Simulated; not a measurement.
Consider the formal exchange of groups at a B–N bond: `C=NB(N)O` + `CC(O)CO` → `NB(O)CO` + `C=NC(C)O`.

Gas-phase electronic energies from the program, PBE0-D4/def2-TZVP geometries. CCSD(T)/CBS is the MP2 limit (def2-TZVPP, def2-QZVPP) plus CCSD(T) − MP2 in def2-TZVPP, frozen cores. Functionals use def2-TZVPP. B3LYP here is the variant with VWN-RPA as its local correlation; programs differ in this. One conformer a species, not always the lowest.

(1) Is it downhill or uphill in electronic energy at CCSD(T)/CBS, and by how much? (Estimate.)

(2) What do these levels give: r2SCAN-D4, B3LYP-D4, PBE, r2SCAN, PBE0, B3LYP, HF/def2-TZVPP, CCSD(T)/def2-TZVPP, HF/def2-QZVPP, HF/CBS(def2), MP2/CBS(def2), CCSD/CBS(def2)? (An estimate is asked.)

Largest T1 diagnostic among the species: 0.012.

Results:

(1) The calculation gave: Uphill: ΔE = +66.0 kJ/mol.

(2) The program gave: r2SCAN-D4 64.4, B3LYP-D4 65.5, PBE 59.1, r2SCAN 64.4, PBE0 62.8, B3LYP 65.5, HF/def2-TZVPP 74.4, CCSD(T)/def2-TZVPP 66.1, HF/def2-QZVPP 74.4, HF/CBS(def2) 74.4, MP2/CBS(def2) 68.4, CCSD/CBS(def2) 67.7 kJ/mol.

In def2-TZVPP, CCSD(T) changes the Hartree–Fock value by −8.4 kJ/mol (the triples alone add −1.8 kJ/mol) and MP2 changes it by −5.9 kJ/mol. From PBE to PBE0 (25 % exact exchange), in def2-TZVPP and without D4, ΔE moves by +3.7 kJ/mol.

Wall-clock times of runs on species here (10 to 13 atoms): PBE0-D4/def2-TZVPP single point (4 runs), 2 to 2.7 s each; CCSD(T)/def2-TZVPP single point (4 runs), 1.8 to 3.8 min each. They ran on 2 to 4 threads of AMD EPYC 9B14 or Arm Neoverse V2. The hosts were shared, so the times are rough. The program was a development build.
